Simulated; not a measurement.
C₇H₅⁺, 12 atoms. Hardware: 4 threads of Arm Neoverse V2 on a shared host.

Correlated methods freeze 7 core orbitals.

Q: How many basis functions does each of these runs have, and roughly what does it cost? PBE-D4/def2-TZVP, charge 1 singlet, energy and forces, from earlier orbitals; r2SCAN-D4/def2-TZVP, charge 1 singlet, energy, from earlier orbitals; BLYP-D4/def2-TZVP, charge 1 singlet, energy, from earlier orbitals; PBE0-D4/def2-SVP, charge 1 singlet, energy, from earlier orbitals; PBE0-D4/def2-TZVP, charge 1 singlet, energy, from earlier orbitals; PBE-D4/def2-SVP, charge 1 singlet, energy, from earlier orbitals; CCSD(T)/def2-TZVP, charge 1 singlet, energy, from earlier orbitals; BHLYP-D4/def2-TZVP, charge 1 singlet, energy, from earlier orbitals; RPA@PBE/def2-TZVP, charge 1 singlet, energy, from earlier orbitals; r2SCAN-D4/def2-SVP, charge 1 singlet, relaxation, 12 steps; B3LYP-D4/def2-TZVP, charge 1 singlet, energy, from earlier orbitals.

A: Other jobs shared the machine, so times can vary by a factor of up to 3. A dash marks memory too small to be measured apart from the calling script's.

```csv
run,functions,fitting or Cholesky vectors,wall time,peak host memory (GiB)
"PBE-D4/def2-SVP, charge 1 singlet, energy, from earlier orbitals",123,1396,0.95 s,–
"PBE0-D4/def2-SVP, charge 1 singlet, energy, from earlier orbitals",123,1396,1.1 s,–
"BLYP-D4/def2-TZVP, charge 1 singlet, energy, from earlier orbitals",247,1480,2 s,–
"PBE-D4/def2-TZVP, charge 1 singlet, energy and forces, from earlier orbitals",247,1480,2.6 s,–
"B3LYP-D4/def2-TZVP, charge 1 singlet, energy, from earlier orbitals",247,1480,2.6 s,0.62
"PBE0-D4/def2-TZVP, charge 1 singlet, energy, from earlier orbitals",247,1480,3.8 s,0.61
"BHLYP-D4/def2-TZVP, charge 1 singlet, energy, from earlier orbitals",247,1767,3.9 s,0.82
"r2SCAN-D4/def2-TZVP, charge 1 singlet, energy, from earlier orbitals",247,1480,4 s,–
"RPA@PBE/def2-TZVP, charge 1 singlet, energy, from earlier orbitals",247,1633,8.5 s,0.79
"r2SCAN-D4/def2-SVP, charge 1 singlet, relaxation, 12 steps",123,1396,17 s,–
"CCSD(T)/def2-TZVP, charge 1 singlet, energy, from earlier orbitals",247,1633,7.4 min,2.6
```
